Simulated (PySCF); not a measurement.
## Electric field gradients and quadrupole coupling constants

Ge₂H₈Si.
Z-matrix (Å and degrees, PBE0-D3(BJ)/def2-SVP geometry), rows numbered from 1:
```
Si
Ge  1  2.3809
Ge  2  2.4238  1  110.45
H   1  1.4949  2  111.21  3  -178.22
H   1  1.4952  2  109.59  3   -57.81
H   1  1.4952  2  109.64  3    61.35
H   2  1.5421  1  109.94  3  -121.14
H   2  1.5426  1  109.52  3   120.38
H   3  1.5400  2  109.85  1    61.02
H   3  1.5402  2  109.96  1   -58.32
H   3  1.5398  2  111.13  1  -178.63
```

Field gradients from the PBE0/pcSseg-1 density (PySCF, non-relativistic), principal values in atomic units, ordered |Vxx| ≤ |Vyy| ≤ |Vzz|:

```json
{"atom": "Ge2", "Vxx": "-0.1124", "Vyy": "-0.1180", "Vzz": "0.2305"}
{"atom": "Ge3", "Vxx": "-0.1303", "Vyy": "-0.1401", "Vzz": "0.2704"}
```

Q: Find the asymmetry η = (Vxx − Vyy)/Vzz and the couplings χ = eQV/h (234.96 MHz × Q in barn × V in au), with Q(73Ge) = −0.196 b.

A: 
| atom | environment | nucleus | η | χzz (MHz) | χxx (MHz) | χyy (MHz) |
| --- | --- | --- | --- | --- | --- | --- |
| Ge2 | germanium bonded to Ge, Si and 2 H | 73Ge | 0.02 | -10.61 | 5.18 | 5.43 |
| Ge3 | germanium bonded to Ge and 3 H | 73Ge | 0.04 | -12.45 | 6.00 | 6.45 |

The gradient is axial or nearly so (η below 0.05) at Ge2 and Ge3. The tensor is traceless: Vxx + Vyy + Vzz = 0.

Q: What is Vzz at Ge3 in SI units (1 au = 9.71736 × 10²¹ V/m²)?

A: 0.2704 au = 2.628 × 10²¹ V/m².

Q: And the gradient at the other heavy atoms, for which no coupling is worked out here?

A: 
```tsv
atom	environment	Vzz (au)	η
Si1	SiH3 silicon	0.114	0.02
```

Were the hydrogens deuterons (Q(2H) = 0.00286 b), χzz would run from 90 kHz (H10, H8, H9, H7 and 1 more) to 95 kHz (H4, H6 and H5).

Isolated species at its PBE0-D3(BJ)/def2-SVP geometry, gas phase. The calculation is non-relativistic, for germanium too. The basis is small and wasn't made for field gradients, so the couplings can be 20 % off.

Time and hardware: the PBE0/pcSseg-1 NMR shielding run behind this (11 atoms in its input) took 16 s of wall time on one thread (processor not recorded).
